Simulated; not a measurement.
Species: Pm IV. Configuration: [Kr] 4d10 4f6 5s2 5p4 (not the ground configuration).

Calculated with a radial shooting solver on a logarithmic mesh with Libxc functionals: Dirac Kohn-Sham, PBE, spin-unpolarised, spherical densities, finite nucleus; open shells are shared between the two j in proportion to 2j + 1; Fermi nuclear charge, rms radius 4.962 fm.

Energy parts (eV):
total: -272756.30
kinetic: 294899.64
electron-nucleus: -666023.72
Hartree: 104602.64
exchange-correlation: -6234.86

Orbitals (lengths in bohr, moments of r in powers of bohr; r(max) is where P^2 peaks; r(90%) holds 90 % of the orbital's charge):
orbital	occ.	eigenvalue (eV)	<r>	r(max)	r(90%)	small-component weight
1s1/2	2	-44998.87	0.02318	0.01479	0.0419	5.13e-02
2s1/2	2	-7332.189	0.09845	0.08395	0.153	1.12e-02
2p1/2	2	-6945.194	0.08244	0.06370	0.136	1.13e-02
2p3/2	4	-6384.873	0.08896	0.06924	0.144	1.05e-02
3s1/2	2	-1615.507	0.2601	0.2388	0.382	3.51e-03
3p1/2	2	-1449.498	0.2497	0.2257	0.375	3.45e-03
3p3/2	4	-1336.787	0.2623	0.2376	0.393	3.24e-03
3d3/2	4	-1048.228	0.2338	0.1898	0.365	3.12e-03
3d5/2	6	-1023.791	0.2377	0.1931	0.371	3.06e-03
4s1/2	2	-338.9346	0.5939	0.5527	0.854	1.09e-03
4p1/2	2	-275.8379	0.6095	0.5595	0.888	1.02e-03
4p3/2	4	-251.4019	0.6384	0.5849	0.929	9.47e-04
4d3/2	4	-147.7126	0.6860	0.5993	1.03	7.89e-04
4d5/2	6	-143.3936	0.6964	0.6077	1.05	7.69e-04
4f5/2	2.57143	-25.6828	1.035	0.6434	1.82	3.96e-04
4f7/2	3.42857	-25.2276	1.049	0.6489	1.85	3.88e-04
5s1/2	2	-66.4668	1.434	1.294	2.06	2.31e-04
5p1/2	1.33333	-49.4216	1.598	1.414	2.32	1.86e-04
5p3/2	2.66667	-46.0183	1.678	1.485	2.44	1.70e-04
5d3/2	0	-23.6880	2.300	1.937	3.44	9.00e-05
5d5/2	0	-23.3454	2.332	1.966	3.48	8.77e-05
6s1/2	0	-21.3665	3.286	3.074	4.63	5.42e-05
6p1/2	0	-16.9819	3.747	3.506	5.30	4.38e-05
6p3/2	0	-16.3071	3.880	3.641	5.48	4.16e-05

The highest occupied level is 4f7/2 at -25.228 eV. Summed over all electrons, <r^2> = 36.02 bohr^2, which gives a Langevin (diamagnetic) susceptibility term of -28.5 x 10^-6 cm^3/mol. The density falls to 0.001 e/bohr^3 at r = 3.42 bohr.

Timing: the run behind this took 0.23 s on one thread (processor not recorded).
